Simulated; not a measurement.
Np40+, configuration [Kr] 4d10 4f7. Calculated with a radial shooting solver on a logarithmic mesh with Libxc functionals: scalar-relativistic Kohn-Sham, BLYP, spin-polarised, spherical densities, finite nucleus; open shells are filled with parallel spins first (spin-orbit coupling, left out, can overturn this in heavy ions); Fermi nuclear charge, rms radius 5.7436 fm.

Normalised radial functions P(r) = r R(r), r in bohr:

| r | 4s down |
|---|---|
| 0.0009808 | 0.3117 |
| 0.001247 | 0.3606 |
| 0.001585 | 0.4131 |
| 0.002031 | 0.4693 |
| 0.002582 | 0.5222 |
| 0.003283 | 0.5684 |
| 0.004173 | 0.6003 |
| 0.005305 | 0.6072 |
| 0.006744 | 0.5755 |
| 0.008573 | 0.4898 |
| 0.0109 | 0.3356 |
| 0.01385 | 0.1051 |
| 0.01761 | -0.1929 |
| 0.02239 | -0.5206 |
| 0.02869 | -0.8076 |
| 0.03648 | -0.9156 |
| 0.04637 | -0.7327 |
| 0.05895 | -0.2054 |
| 0.07494 | 0.5493 |
| 0.09526 | 1.1894 |
| 0.1211 | 1.2544 |
| 0.154 | 0.4855 |
| 0.1957 | -0.8336 |
| 0.2488 | -1.9274 |
| 0.3188 | -2.1221 |
| 0.4053 | -1.4797 |
| 0.5152 | -0.6732 |
| 0.655 | -0.1895 |
| 0.8327 | -0.0300 |
| 1.059 | -0.0024 |

4s down: eigenvalue -2871.8 eV, 3 radial nodes at r = 0.0152, 0.0632, 0.169 bohr, <r> = 0.305 bohr, 90 % of the charge inside 0.433 bohr.

Run time: the calculation behind this took 0.23 s (wall time) on one thread (processor not recorded).
